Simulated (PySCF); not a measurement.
CH₈GeSSi.
Cartesian coordinates in Å at the PBE0-D3(BJ)/def2-SVP level; atoms count from 1:
```xyz
12
CH8GeSSi angstrom
S      3.1303   -0.4759   -0.3223
Si     1.2365    0.5275   -0.1106
C     -0.2074   -0.6623   -0.0179
Ge    -1.9670    0.2062   -0.0501
H      3.0679   -1.0888    0.8815
H      1.2376    1.4059    1.0993
H      1.1437    1.3759   -1.3345
H     -0.1343   -1.2582    0.9068
H     -0.1487   -1.3631   -0.8668
H     -2.0969    1.1759    1.1400
H     -2.1314    1.0001   -1.3599
H     -3.0802   -0.8541    0.0411
```

Computed with PySCF, delta-SCF UKS SCAN, pcX-2 on the ionised atom, pcseg-1 elsewhere, spin-free X2C. The ground state was rerun for each ionised atom, in the same mixed basis as its hole state.

| ionised atom | basis functions | E(ground) (Eh) | E(ionised) (Eh) |
| --- | --- | --- | --- |
| C3 | 148 | -2826.27926 | -2815.61763 |
| Si2 | 159 | -2826.33224 | -2758.46114 |
| S1 | 159 | -2826.41012 | -2735.38250 |

Problem. What are the 1s binding energies?

Solution. E(ionised) − E(ground), at 27.2114 eV a hartree:

| atom | environment | difference (Eh) | binding energy (eV) |
| --- | --- | --- | --- |
| C3 | sp3 carbon bound to silicon | 10.66163 | 290.12 |
| Si2 | SiH2 silicon | 67.87110 | 1846.87 |
| S1 | sulfur bonded to Si and H | 91.02762 | 2476.99 |

Problem. How much do the ground-state energies differ, and what would follow from using one of them for all holes?

Solution. They run from -2826.4101 Eh (core basis on S1) to -2826.2793 Eh (on C3), 0.1308 Eh or 3.56 eV apart, though the state is the same; only basis and grid differ. Pairing the ion of C3 with the ground state of S1 would put its binding energy 3.56 eV too high.

Only 1s holes are shown. The structure is a single PBE0-D3(BJ)/def2-SVP conformer in the gas phase; no vibrational or solvent corrections.

Timing: the PySCF run behind this (12 atoms in its input) took 49 s of wall time on one thread of Arm Neoverse N1, with a peak memory of 0.5 GiB. The host was shared with other jobs.
